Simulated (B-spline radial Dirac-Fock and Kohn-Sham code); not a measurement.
**At 4d3/2: cross section and angular parameters**

System: the free astatine atom, configuration [Xe] 4f14 5d10 6s2 6p5; threshold 533.0 eV (tabulated edge). These are calculated numbers from a radial atomic solver; the model is Dirac-Hartree-Slater photoionisation with a Latter tail; cross sections with all multipoles, angular parameters from the dipole term and its interference with E2.

Input file task.json (cfg lists n, l and occupation; rrms is the nuclear radius in fm):

```json
{"items": [{
  "Z": 85,
  "q": 0,
  "cfg": [[1, 0, 2], [2, 0, 2], [2, 1, 6], [3, 0, 2], [3, 1, 6], [3, 2, 10], [4, 0, 2], [4, 1, 6], [4, 2, 10], [4, 3, 14], [5, 0, 2], [5, 1, 6], [5, 2, 10], [6, 0, 2], [6, 1, 5]],
  "A": 210,
  "rrms": 5.5391,
  "do": "xps",
  "hv": [88.7, 93.3, 113.0, 136.0, 150, 156.0, 211.0, 287.0, 300, 375.0, 386.0, 706.0, 800, 806.0, 1090.0, 1210.0, 1253.6, 1486.9, 2000, 2650.0, 2660.0, 3350.0, 3520.0, 5020.0, 5640.0, 6480.0, 8047.8, 9530.0, 9750.0, 15000],
  "edges": {"K": 95730.0, "L1": 17493.0, "L2": 16785.0, "L3": 14214.0, "M1": 4317.0, "M2": 4008.0, "M3": 3426.0, "M4": 2909.0, "M5": 2787.0, "N1": 1042.0, "N2": 886.0, "N3": 740.0, "N4": 533.0, "N5": 507.0, "N6": 210.0, "N7": 210.0, "O1": 195.0, "O2": 148.0, "O3": 115.0}
}]}
```

Run with: `python xray2_run.py task.json out`

For linearly polarised light dσ/dΩ = σ/(4π) [1 + β P₂(cos θ) + (δ + γ cos²θ) sin θ cos φ], with θ from the polarisation vector and φ the angle between the beam and the projection of the electron momentum on the plane normal to the polarisation.

| hν (eV) | σ (kb) | β | γ | δ |
| --- | --- | --- | --- | --- |
| 706 | 224 | -0.459 | -0.148 | 0.166 |
| 800 | 228 | -0.132 | -0.022 | 0.176 |
| 806 | 228 | -0.112 | -0.012 | 0.174 |
| 1090 | 194 | 0.529 | 0.190 | 0.063 |
| 1210 | 174 | 0.687 | 0.166 | 0.037 |
| 1253.6 | 167 | 0.735 | 0.152 | 0.031 |
| 1486.9 | 133 | 0.929 | 0.069 | 0.011 |
| 2000 | 81.9 | 1.161 | -0.044 | 0.008 |
| 2650 | 47.2 | 1.296 | -0.039 | 0.021 |
| 2660 | 46.8 | 1.297 | -0.038 | 0.021 |
| 3350 | ? | ? | ? | ? |
| 3520 | 25.1 | 1.371 | 0.090 | 0.039 |
| 5020 | 10.5 | 1.401 | 0.404 | 0.064 |
| 5640 | 7.69 | 1.398 | 0.537 | 0.073 |
| 6480 | 5.27 | 1.387 | 0.712 | 0.085 |
| 8047.8 | 2.85 | 1.355 | 1.010 | 0.106 |
| 9530 | 1.73 | 1.320 | 1.261 | 0.126 |
| 9750 | 1.61 | 1.314 | 1.295 | 0.129 |
| 15000 | 0.417 | 1.187 | 1.958 | 0.201 |

Q: Give the values at 3350 eV.

A: σ = 28.2 kb, β = 1.361, γ = 0.059, δ = 0.035.
